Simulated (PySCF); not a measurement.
Job file and geometry (Å, from GFN2-xTB) of an NMR shielding run on `InChI=1S/C2H11BO2Si2/c1-4-3-5-7-6-2/h3H,6-7H2,1-2H3`, PySCF 2.14.0, density-fitted response routines, GIAO PBE0/pcSseg-1 NMR shielding, non-relativistic, gas phase; density fitting, a coarse starting grid and PySCF grid level 2 are the driver's defaults:

```
$ OMP_NUM_THREADS=1 python probes_run.py task.json out

{"job": {"kind": "nmr", "xc": "PBE0", "basis": "pcSseg-1"}, "charge": 0, "multiplicity": 1}
C      2.713638     0.763615    -0.664949
O      1.645603    -0.095603    -0.364677
B      1.759017    -1.410995    -0.071706
O      0.641278    -2.076721     0.195620
Si    -0.936726    -1.618139     0.237663
Si    -1.063687     0.600028    -0.390818
C     -2.891156     1.149951    -0.413430
H      2.829119     1.486189     0.146568
H      2.477607     1.298474    -1.586833
H      3.647465     0.210274    -0.790013
H      2.799768    -1.969380    -0.054683
H     -1.313611    -1.954721     1.620479
H     -1.550266    -2.619747    -0.649598
H     -0.559844     0.888712    -1.748040
H     -0.391345     1.552740     0.512497
H     -3.485247     0.549968    -1.096338
H     -2.984232     2.184495    -0.727298
H     -3.346139     1.067178     0.569138
```

Q: Write the output of this run.

A: 
```
coarse grid: 15504 points
cycle   1  E = -836.4412388234  dE =  6.194e-01  |g| = 8.753e-01  |ddm| = 3.595e+00
cycle   2  E = -836.2671346868  dE =  1.741e-01  |g| = 1.305e+00  |ddm| = 1.668e+00
cycle   3  E = -836.5815159432  dE = -3.144e-01  |g| = 1.043e-01  |ddm| = 1.122e+00
cycle   4  E = -836.5831565140  dE = -1.641e-03  |g| = 5.470e-02  |ddm| = 1.142e-01
cycle   5  E = -836.5837802604  dE = -6.237e-04  |g| = 1.313e-02  |ddm| = 4.523e-02
cycle   6  E = -836.5838067289  dE = -2.647e-05  |g| = 4.381e-03  |ddm| = 1.040e-02
cycle   7  E = -836.5838105360  dE = -3.807e-06  |g| = 5.285e-04  |ddm| = 3.423e-03
final grid: 138984 points
cycle   8  E = -836.6427672339  dE = -2.996e-05  |g| = 1.121e-02  |ddm| = 2.008e-02
cycle   9  E = -836.6427450467  dE =  2.219e-05  |g| = 1.577e-02  |ddm| = 1.602e-02
cycle  10  E = -836.6427909640  dE = -4.592e-05  |g| = 1.128e-03  |ddm| = 1.032e-02
cycle  11  E = -836.6427912416  dE = -2.776e-07  |g| = 1.873e-04  |ddm| = 1.158e-03
cycle  12  E = -836.6427912487  dE = -7.120e-09  |g| = 5.846e-05  |ddm| = 1.917e-04
cycle  13  E = -836.6427912496  dE = -8.358e-10  |g| = 1.598e-05  |ddm| = 6.820e-05
converged SCF energy = -836.6427912496

GIAO shielding tensors (ppm)
atom      isotropic    diamagn.    paramagn.     s11        s22        s33       span
  0 C      132.641     240.306    -107.665    104.586    109.229    184.107     79.522
  1 O      205.266     404.977    -199.711     18.176    280.595    317.027    298.851
  2 B       76.348     199.177    -122.829     68.144     74.819     86.079     17.935
  3 O      226.245     398.826    -172.581    124.066    205.807    348.862    224.796
  4 Si     375.578     880.913    -505.334    321.045    352.756    452.935    131.890
  5 Si     428.754     882.149    -453.395    408.277    412.255    465.731     57.454
  6 C      194.611     252.641     -58.029    191.947    194.847    197.041      5.094
  7 H       27.845      28.693      -0.848     23.644     25.802     34.087     10.443
  8 H       27.789      28.766      -0.977     23.500     26.258     33.610     10.110
  9 H       27.686      27.307       0.379     24.241     25.827     32.990      8.749
 10 H       27.522      30.471      -2.949     24.577     26.923     31.067      6.490
 11 H       26.308      30.183      -3.874     22.632     25.413     30.880      8.249
 12 H       26.316      29.816      -3.500     22.585     25.485     30.880      8.295
 13 H       27.426      32.279      -4.853     23.314     27.742     31.224      7.910
 14 H       27.402      32.591      -5.189     23.213     27.736     31.258      8.046
 15 H       31.987      29.977       2.010     27.345     29.553     39.063     11.719
 16 H       31.552      29.590       1.961     26.725     28.738     39.193     12.467
 17 H       31.974      30.558       1.416     27.378     29.508     39.035     11.658
```

Size and cost of the density-fitted run: 188 basis functions, 50 s wall time on 1 thread of an Arm Neoverse N1, shared host; peak memory 0.84 GiB.
